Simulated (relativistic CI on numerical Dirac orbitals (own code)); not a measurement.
**One change at a time: Ts⁹²⁺**

Base calculation: Dirac-Coulomb-Breit CI, KLI orbitals optimised for each configuration, model QED (radiative potential, 1s self-energy scaled to tabulated hydrogen-like ionisation energies up to Z = 110 and extrapolated), unscaled Slater integrals.

Configuration list (outside the closed core [Ne]): 3s²3p⁶3d⁷, 3s²3p⁵3d⁸, 3s²3p⁴3d⁹, 3s3p⁶3d⁸, 3p⁶3d⁹, 3s²3p⁶3d⁶4s, 3s3p⁵3d⁹, 3s²3p⁶3d⁶4p, 3s²3p⁶3d⁶4d, 3s²3p⁴3d⁸4s, 3s²3p⁵3d⁷4s, 3s²3p⁶3d⁵4s², 3s²3p⁶3d⁶4f, 3s²3p⁴3d⁸4p, 3s²3p⁵3d⁷4p, 3s²3p⁶3d⁶5s. Levels of other configurations are missing.

Variants: (1) P86 correlation estimate; (2) configuration mixing switched off; (3) QED terms removed. Shifts of the energy above 3s²3p⁶3d⁷ ⁴F9/2, in eV, for the lowest level and the first level of each name with at least 55 % of one term (blank where a level changes its place among those of its configuration and J or its character, or is not in the variant):

| Level | Base | Δ(1) | Δ(2) | Δ(3) |
| --- | --- | --- | --- | --- |
| 3s²3p⁶3d⁷ ⁴F9/2 | 0.00 | 0.00 | 0.00 | 0.00 |
| 3s²3p⁶3d⁷ ⁴F7/2 | 591.62 | 0.00 | -0.38 | -1.04 |
| 3s²3p⁶3d⁷ ²H11/2 | 612.44 | 0.00 | -0.65 | -1.04 |
| 3s²3p⁶3d⁷ ²F7/2 | 630.90 | 0.00 | +0.15 | -1.04 |
| 3s²3p⁶3d⁷ ²F5/2 | 637.68 | 0.00 | +0.32 | -1.04 |
| 3s²3p⁶3d⁷ ²D3/2 | 674.70 | 0.00 | +1.63 | -1.03 |
| 3s²3p⁶3d⁷ ⁴F5/2 | 1194.55 | 0.00 | -0.40 | -2.08 |
| 3s²3p⁵3d⁸ ⁴G°11/2 | 1232.12 | +0.39 | -0.62 | +6.33 |
| 3s²3p⁵3d⁸ ⁴F°9/2 | 1265.39 | +0.39 | +0.05 | +6.34 |
| 3s²3p⁵3d⁸ ²P°1/2 | 1290.88 | +0.39 | +0.24 | +6.34 |
| 3s²3p⁵3d⁸ ²P°3/2 | 1319.78 | +0.39 | +0.47 | +6.35 |
| 3s²3p⁵3d⁸ ⁴G°9/2 | 1835.55 | +0.39 | -0.56 | +5.30 |
| 3s²3p⁵3d⁸ ²H°11/2 | 1867.38 | +0.39 | -0.56 | +5.30 |
| 3s²3p⁵3d⁸ ²G°9/2 | 1906.34 | +0.39 | +0.01 | +5.31 |
| 3s²3p⁵3d⁸ ²F°5/2 | 1931.81 | +0.39 | +0.85 | +5.33 |
| 3s²3p⁵3d⁸ ⁴D°1/2 | 2479.52 | +0.39 | +0.43 | +4.28 |
| 3s²3p⁴3d⁹ ⁴F9/2 | 2532.36 | +0.74 | -2.01 | +12.47 |
| 3s²3p⁴3d⁹ ²P1/2 | 2553.02 | +0.74 | -1.53 | +12.47 |
| 3s²3p⁴3d⁹ ²D5/2 | 2586.60 | +0.74 | -2.01 | +12.47 |
| 3s²3p⁴3d⁹ ⁴P1/2 | 3167.92 | +0.74 | -1.94 | +11.46 |
| 3s²3p⁴3d⁹ ²D3/2 | 3206.20 | +0.74 | -3.15 | +11.46 |

At this charge energies of transitions that change n are usually good to better than 1 %, and those within a shell (Δn = 0) to a few per cent.

Ionisation energy from the two ground configurations alone: base 14382.3 eV.

LS names give the leading component of a level, which can be under half, so a name can repeat, a term be missing and a line seem to break the LS rules.

Run times: 4 timed runs behind this needed 0.86 to 1.1 s of wall time each, on one thread (processor not recorded).
